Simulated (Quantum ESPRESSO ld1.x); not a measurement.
Results of a calculation; reference values are marked as such.
Ionisation ladder of francium, from Fr LXVII to Fr LXXXVII (ions without a valid solution omitted). Each ion is in the ground configuration listed by NIST, and IE = E(next ion) - E(this ion), with E = 0 for the bare nucleus. Code: ld1.x of Quantum ESPRESSO 7.5. Model: non-relativistic Kohn-Sham, LDA (Slater exchange, VWN5 correlation), spin-unpolarised, spherical densities, point nucleus; relativity is left out, which matters for an element this heavy.

| species | configuration | E (hartree) | IE, Delta-SCF (eV) | <r> HOMO (bohr) | IE, NIST (eV) | kind | error (eV) |
|---|---|---|---|---|---|---|---|
| Fr LXVII | [Ar] 3d3 | -17832.3727 | 7527.4 | 0.140 | 7670 | theory | -142.6 |
| Fr LXVIII | [Ar] 3d2 | -17555.7452 | 7694.9 | 0.139 | 7850 | theory | -155.1 |
| Fr LXIX | [Ar] 3d1 | -17272.9642 | 7863.5 | 0.138 | 8020 | theory | -156.5 |
| Fr LXX | [Ar] | -16983.9872 | 8311.4 | 0.160 | 8500 | theory | -188.6 |
| Fr LXXI | [Ne] 3s2 3p5 | -16678.5480 | 8456.9 | 0.160 | 8640 | theory | -183.1 |
| Fr LXXII | [Ne] 3s2 3p4 | -16367.7618 | 8602.8 | 0.159 | 8800 | theory | -197.2 |
| Fr LXXIII | [Ne] 3s2 3p3 | -16051.6149 | 8748.9 | 0.158 | 8950 | theory | -201.1 |
| Fr LXXVI | [Ne] 3s2 | -15070.9750 | 9335.4 | 0.167 | 10420 | theory | -1084.6 |
| Fr LXXVII | [Ne] 3s1 | -14727.9060 | 9463.9 | 0.166 | 10590 | theory | -1126.1 |
| Fr LXXVIII | [Ne] | -14380.1123 | 21987 | 0.0605 | 22330 | theory | -342.6 |
| Fr LXXIX | [He] 2s2 2p5 | -13572.0909 | 22376 | 0.0602 | 22730 | theory | -353.9 |
| Fr LXXX | [He] 2s2 2p4 | -12749.7829 | 22766 | 0.0599 | 23170 | theory | -403.9 |
| Fr LXXXI | [He] 2s2 2p3 | -11913.1458 | 23157 | 0.0596 | 23570 | theory | -413.4 |
| Fr LXXXII | [He] 2s2 2p2 | -11062.1579 | 23547 | 0.0594 | 27060 | theory | -3513.3 |
| Fr LXXXIII | [He] 2s2 2p1 | -10196.8311 | 23935 | 0.0591 | 27590 | theory | -3655.1 |
| Fr LXXXIV | [He] 2s2 | -9317.2404 | 24476 | 0.0702 | 28260 | theory | -3784.3 |
| Fr LXXXV | [He] 2s1 | -8417.7754 | 24773 | 0.0700 | 28683.4 | theory | -3910.0 |
| Fr LXXXVI | [He] | -7507.3687 | 101536 | 0.0173 | 113821.9 | theory | -12285.8 |
| Fr LXXXVII | 1s1 | -3775.9859 | 102750 | 0.0173 | 115858 | theory | -13107.7 |

Reference values: NIST Atomic Spectra Database (exp. = measured, semi-emp. = semi-empirical, theory = theoretical value adopted there). Errors are taken from the NIST values before rounding. The ionisation energy per charge of the ion left behind rises most, in proportion, at Fr LXXXVI ([He]), from 291.45 to 1180.7 eV. Relativity is left out here, which matters for elements this heavy. Spin polarisation and multiplet splitting are left out, so open shells lie too high by an amount that depends on their filling.

Beside tabulated values, note that spin-unpolarised runs miss the spin-polarisation part of the exchange energy of open shells.

Timing: 20 timed runs behind this took 0.69 to 1.6 s of wall time each (median 0.98 s), on one thread (processor not recorded).
